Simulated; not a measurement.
Program: an electronic-structure code.

input.yaml

```yaml
accuracy: low
crystal:
  lattice:
    - [5.9, 0.0, 0.0]
    - [-4.425, 7.664325, 0.0]
    - [0.0, 0.0, 4.6846]
  atoms:
    - { symbol: Ti, position: [0.01399886, -0.00466547, 0.08633674] }
    - { symbol: Ti, position: [0.26006492, 0.20049654, 0.51716074] }
    - { symbol: Ti, position: [0.19684013, 0.35944322, 0.03827821] }
    - { symbol: Ti, position: [0.24463291, 0.616485, 0.4901037] }
    - { symbol: Ti, position: [0.00053701, 0.6304952, 0.03427833] }
    - { symbol: Ti, position: [0.25745075, 0.89090487, 0.66267253] }
    - { symbol: Ti, position: [0.45400229, -0.03779836, 0.15952174] }
    - { symbol: Ti, position: [0.80925981, 0.30333596, 0.26209475] }
    - { symbol: Ti, position: [0.58517454, 0.35977719, -0.14343075] }
    - { symbol: Ti, position: [0.66665191, 0.57376601, 0.4967238] }
    - { symbol: Ti, position: [0.5481684, 0.70921542, 0.04541268] }
    - { symbol: Ti, position: [0.73877698, 0.88254649, 0.55859496] }
    - { symbol: Na, position: [0.77680161, 0.15681017, 0.68496959] }
basis:
  ecutwfc: 420.0
kpoints:
  mp_grid: { grid: [2, 2, 2] }
hamiltonian:
  xc: pbe
scf:
  occupations: { method: fermi_dirac, width: 0.15 }
  lower_state_search: "off"
  max_iter: 100
md:
  timestep: 2
  n_steps: 25
  ensemble: langevin
  temperature: 2100.0
  initial_velocities: maxwell_boltzmann
  seed: 696974
```

Run as:

```bash
$ dft run input.yaml --threads 1 --pin off --max-ram 3072MiB --backend cpu --events-out ev --progress --plain --runs-dir out
```

Task: Does this input run?

Result: The input was rejected before any iteration.

```
Error: YAML parse error: error: line 34 column 13: unknown variant `langevin`, expected one of nve, nve_milne, nvt_langevin, nvt_nose_hoover, npt_langevin
  --> <input>:34:13
   |
32 |   timestep: 2
33 |   n_steps: 25
34 |   ensemble: langevin
   |             ^ unknown variant `langevin`, expected one of nve, nve_milne, nvt_langevin, nvt_nose_hoover, npt_langevin
35 |   temperature: 2100.0
36 |   initial_velocities: maxwell_boltzmann
```

Run time: the PBE dynamics run behind this (13 atoms in its input) lasted 0.02 s of wall time on one thread of Arm Neoverse V2. The host was shared with other jobs. The program was a development build.
